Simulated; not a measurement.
The gradient vanishes at this geometry of SiH5.

```xyz
6

Si     0.0000     0.0000     0.0655
H      0.0000     0.0000     1.5770
H      1.5252     0.0000    -0.4106
H      0.0000     1.5252    -0.4106
H     -1.5252     0.0000    -0.4106
H      0.0000    -1.5252    -0.4106
```
Charge 0, spin multiplicity 2.

Q: Is this stationary point a minimum or a saddle point for frozen-core CCSD(T)/6-31G, unrestricted? Give the evidence from the Hessian.

A: Saddle of order 3, 480i, 230i, 230i cm⁻¹. Vibrational wavenumbers (cm⁻¹): 480i, 230i, 230i, 789, 869, 869 (the lowest ones). The lowest imaginary mode moves mainly H4, H3, H6, H5. Stepping along it and relaxing lowers the energy by 10.85 kJ/mol: the bonds are kept, in a shape that is trigonal bipyramidal (that point against this one: H–Si 1.53/1.68 against 1.51/1.60 Å; sorted bond angles differing by up to 35°), and the point group is then D3h (first-order saddle, 847i cm⁻¹). Further pushes lead 90.3 kJ/mol lower still, to a shallow minimum of a very loose contact (lowest mode 35 cm⁻¹) (separated H4Si + H (closest contact H···H 3.9 Å), [H].[SiH4]; C3v). At the final point <S²> of the reference = 0.75. At the end point: Which piece holds the spin is not read from the run. At the end point: Distances between the pieces and their soft modes are only loosely converged.
